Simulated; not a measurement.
One change: `NCC(=O)[SeH]` becomes `O=C([SiH3])[SeH]`.

PBE0-D4/def2-TZVP geometries, multiplicity 1. Each molecule was computed in one conformer, which needn't be the lowest.

Scalar relativity is left out up to krypton. Spin–orbit coupling is left out; it splits and shifts lone-pair levels of the heavy atoms by tenths of an eV.

```tsv
property	`NCC(=O)[SeH]`
LUMO energy (ωB97M-V/def2-TZVPP) / eV	1.50
HOMO energy (PBE0/def2-TZVPP) / eV	-7.22
HOMO–LUMO gap (PBE/def2-TZVPP) / eV	4.01
LUMO energy (PBE0/def2-TZVPP) / eV	-0.76
size of the dipole moment (B3LYP/def2-TZVPP) / D	1.76
HOMO energy (ωB97M-V/def2-TZVPP) / eV	-9.46
```

(1) What does the change do to each property? (Best estimate.)

## Answers

(1) The calculation gave: 
```tsv
property	`O=C([SiH3])[SeH]`	shift
LUMO energy (ωB97M-V/def2-TZVPP) / eV	0.53	-0.97
HOMO energy (PBE0/def2-TZVPP) / eV	-7.23	-0.01
HOMO–LUMO gap (PBE/def2-TZVPP) / eV	3.35	-0.66
LUMO energy (PBE0/def2-TZVPP) / eV	-1.65	-0.89
size of the dipole moment (B3LYP/def2-TZVPP) / D	2.57	0.81
HOMO energy (ωB97M-V/def2-TZVPP) / eV	-9.35	0.11
```

Dipoles are sizes alone; their direction can turn.

B3LYP here is the variant with VWN-RPA as its local correlation; programs differ in this.

Positive LUMOs are unbound, so they and the gaps depend on the basis.

Wall-clock times of runs on species here (8 to 10 atoms): PBE0-D4/def2-TZVPP single point (2 runs), 2.5 to 3.5 s each; wB97M-V/def2-TZVPP single point (2 runs), 9.5 to 13 s each; PBE0-D4/def2-TZVP relaxation (2 runs), 20 to 41 s each. They ran on 4 threads of Arm Neoverse V1. The hosts were shared, and the program was a development build.
